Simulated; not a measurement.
Rf, 104 electrons, occupied as [Rn] 5f14 6d2 7s2. Calculated with a radial shooting solver on a logarithmic mesh with Libxc functionals: Dirac Kohn-Sham, exchange-only B88, spin-unpolarised, spherical densities, point nucleus; open shells fill j = l - 1/2 first.

X-ray form factor f0, the Fourier transform of the density (f0(0) = 104):

| sin(theta)/lambda (1/angstrom) | f0 (electrons) |
|---|---|
| 0.05 | 102.446 |
| 0.1 | 98.684 |
| 0.15 | 94.060 |
| 0.2 | 89.223 |
| 0.25 | 84.380 |
| 0.3 | 79.641 |
| 0.4 | 70.859 |
| 0.5 | 63.360 |
| 0.6 | 57.156 |
| 0.8 | 47.758 |
| 1 | 41.015 |
| 1.25 | 34.723 |
| 1.5 | 29.718 |
| 2 | 21.921 |

Cost: the run behind this took 0.24 s of wall time on one thread (processor not recorded).
